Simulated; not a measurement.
Computed with an electronic-structure code on PBE0-D4/def2-TZVP structures; ΔE is electronic, products minus reactants. CCSD(T)/CBS adds triple-zeta CCSD(T) − MP2 to the extrapolated MP2 energy (def2 sets, frozen cores). DFT in def2-TZVPP. B3LYP here is the variant with VWN-RPA as its local correlation; programs differ in this. One conformer a species, not always the lowest.

`C[SiH2]C1=C(F)C1` + `CNCF` → `C[SiH2]NCF` + `CC1=C(F)C1`  (formal exchange of groups at the Si–C bond)

```csv
level,ΔE (kJ/mol)
B3LYP-D4,-61.7
CCSD(T)/def2-TZVPP,-61.0
SCS-MP2/def2-QZVPP,-63.0
CCSD/CBS(def2),-63.5
```

What does CCSD(T)/CBS give? (Best estimate.)

The calculation gave: -62.0 kJ/mol. The listed levels differ from it by 0.3, 1.0, -1.0, -1.5 kJ/mol.

Largest T1 diagnostic among the species: 0.011.

From PBE to PBE0 (25 % exact exchange), in def2-TZVPP and without D4, ΔE moves by −3.2 kJ/mol.

CCSD(T)/CBS has its own doubt, a few kJ/mol and more with outer-core shells, so smaller differences from it don't rank the levels.

Wall times of runs on species here (10 to 13 atoms): PBE0-D4/def2-TZVPP single point (4 runs), 2.5 to 4 s each; CCSD(T)/def2-TZVPP single point (4 runs), 72 s to 17 min each. They ran on 2 to 4 threads of various AMD EPYC and Arm Neoverse processors. The hosts were shared with other jobs. The program was a development build.
